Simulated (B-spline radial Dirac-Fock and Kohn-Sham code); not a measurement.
**Cross section and asymmetry of the 6d3/2 subshell of Bh⁴⁺**

System: the Bh⁴⁺ ion, [Rn] 5f14 6d3 (predicted ground configuration). The computed 6d3/2 threshold is 48.01 eV; without correlation, outer thresholds are uncertain by 1 to 2 eV. With an open shell the threshold is an average over the terms of the final ion.

These are calculated numbers from a B-spline atomic structure program; the model is independent-particle photoionisation in a Dirac-Hartree-Slater potential with a Latter tail, all multipoles, thresholds from Dirac-Fock ΔSCF. Interchannel coupling and autoionising resonances are not included, so magnitudes near threshold are approximate.

| kinetic energy (eV) | σ (Mb) | β |
| --- | --- | --- |
| 1.5 | 2.07 | 0.41 |
| 1.9 | 2.03 | 0.43 |
| 2.3 | 1.97 | 0.46 |
| 2.9 | 1.90 | 0.49 |
| 3.7 | 1.83 | 0.52 |
| 4.6 | 1.73 | 0.56 |
| 5.7 | 1.62 | 0.60 |
| 7.2 | 1.50 | 0.65 |
| 9.0 | 1.35 | 0.70 |
| 11.2 | 1.20 | 0.76 |
| 14.0 | 1.03 | 0.83 |
| 17.5 | 0.860 | 0.92 |
| 21.9 | 0.690 | 1.01 |
| 27.4 | 0.529 | 1.11 |
| 34.2 | 0.386 | 1.23 |
| 42.8 | 0.266 | 1.35 |
| 53.5 | 0.172 | 1.49 |
| 66.9 | 0.105 | 1.64 |
| 83.7 | 0.0605 | 1.78 |
| 104.7 | 0.0335 | 1.84 |
| 130.9 | 0.0184 | 1.69 |
| 163.6 | 0.0107 | 1.19 |
| 204.6 | 0.00710 | 0.38 |
| 255.8 | 0.00561 | -0.39 |
| 319.9 | 0.00510 | -0.76 |
| 400.0 | 0.00494 | -0.70 |

The cross section shows no minimum in this range. It is largest at the lowest energy, 2.07 Mb. β ranges from -0.76 (at 319.9 eV) to 1.84.
